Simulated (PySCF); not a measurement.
[Ce(Cp)2]2+ at several levels of theory

Computed with PySCF 2.14.0 (density fitting, no spin-orbit coupling) at the geometry relaxed with B3LYP:

```xyz
21
[Ce(Cp)2]2+ (singlet; a saddle point, relaxed within its symmetry)
Ce    0.0000    0.0000    0.0000
C     0.0000    1.2132    2.3936
C    -1.1538    0.3749    2.3936
C    -0.7131   -0.9815    2.3936
C     0.7131   -0.9815    2.3936
C     1.1538    0.3749    2.3936
H     0.0000    2.3057    2.4548
H    -2.1928    0.7125    2.4548
H    -1.3552   -1.8653    2.4548
H     1.3552   -1.8653    2.4548
H     2.1928    0.7125    2.4548
C     0.0000   -1.2132   -2.3936
C    -1.1538   -0.3749   -2.3936
C    -0.7131    0.9815   -2.3936
C     0.7131    0.9815   -2.3936
C     1.1538   -0.3749   -2.3936
H     0.0000   -2.3057   -2.4548
H    -2.1928   -0.7125   -2.4548
H    -1.3552    1.8653   -2.4548
H     1.3552    1.8653   -2.4548
H     2.1928   -0.7125   -2.4548
```

```json
{"level": "B3LYP", "basis": "Ce lcecp-2-SVP with ECP46, C def2-SVP, H def2-SVP", "state": "singlet", "HOMO (eV)": "–", "gap (eV)": "–", "charge on Ce1 (e)": "1.40", "population of f-type functions on Ce1 (polarisation alone where 4f lies in the core)": "0.08", "dipole about the centre of mass (D)": "0.00", "largest force component (eV/Å)": "0.00"}
{"level": "PBE", "basis": "the same", "state": "singlet", "HOMO (eV)": "–", "gap (eV)": "–", "charge on Ce1 (e)": "1.38", "population of f-type functions on Ce1 (polarisation alone where 4f lies in the core)": "0.08", "dipole about the centre of mass (D)": "0.00", "largest force component (eV/Å)": "0.29"}
{"level": "r2SCAN", "basis": "the same", "state": "singlet", "HOMO (eV)": "–", "gap (eV)": "–", "charge on Ce1 (e)": "1.53", "population of f-type functions on Ce1 (polarisation alone where 4f lies in the core)": "0.08", "dipole about the centre of mass (D)": "0.00", "largest force component (eV/Å)": "0.07"}
{"level": "wB97X", "basis": "the same", "state": "singlet", "HOMO (eV)": "–", "gap (eV)": "–", "charge on Ce1 (e)": "1.59", "population of f-type functions on Ce1 (polarisation alone where 4f lies in the core)": "0.09", "dipole about the centre of mass (D)": "0.00", "largest force component (eV/Å)": "0.31"}
```

In the lcecp rows the 4f levels are missing from HOMO and gap, and the state counts the valence alone.

Charges are Mulliken's, which hang on the basis. The relaxation used the grid (50, 194), these runs (75, 302) or, all-electron (x2c bases, spin-free X2C Hamiltonian), (99, 590).

What does BP86 with Ce lcecp-2-SVP with ECP46, C def2-SVP, H def2-SVP give here?

state singlet, charge on Ce1 (e) 1.38, population of f-type functions on Ce1 (polarisation alone where 4f lies in the core) 0.08, dipole about the centre of mass (D) 0.00, largest force component (eV/Å) 0.30. Time: 28 s on 4 threads of Intel(R) Xeon(R) Platinum 8488C (Sapphire Rapids), with other jobs on the host, from an already converged density.

The gap of the closed shell is small, and it wasn't tested for a lower spin-broken solution at this geometry.

Small gap, closed shell not tested for a spin-broken solution: BP86, PBE, r2SCAN.
